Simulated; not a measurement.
Results of a calculation; reference values are marked as such.
Dipole-allowed excitations along the series with 101 electrons in [Rn] 5f14 7s1. Level of theory: scalar-relativistic Kohn-Sham, exchange-only LDA, spin-polarised, spherical densities, finite nucleus; open shells are filled with parallel spins first (spin-orbit coupling, left out, can overturn this in heavy ions); Fermi nuclear charge, rms radius of each element as measured or else 0.836 A^(1/3) + 0.57 fm (a radial shooting solver on a logarithmic mesh with Libxc functionals). Time-dependent linear response with the Hartree and adiabatic exchange-only LDA kernel, continuum included through the Sternheimer equations, no spin-orbit coupling, so fine structure and intercombination lines are absent. Lines are the poles of the dipole polarisability below minus the highest occupied eigenvalue, found on a grid refined at the orbital gaps; the lowest seven at most are given, and weak or close lines can be missed. The first line takes the name of the lowest orbital gap if no other gap lies below it; otherwise a line is named after a gap within 0.6 % of it, if that gap stands alone.

species  -e(HOMO) (eV)  lowest orbital gap (eV)  first line (eV)      f  static alpha (bohr^3)
No+              9.679              7s-7p 4.600    4.561 (7s-7p)  0.943                  45.50
Lr2+            18.152              7s-7p 6.653    6.650 (7s-7p)   1.06                  24.39
Rf3+            27.922              7s-7p 8.704    8.725 (7s-7p)   1.11                  15.62

Timing: 3 timed runs behind this took 15 to 24 s of wall time each, on one thread (processor not recorded).
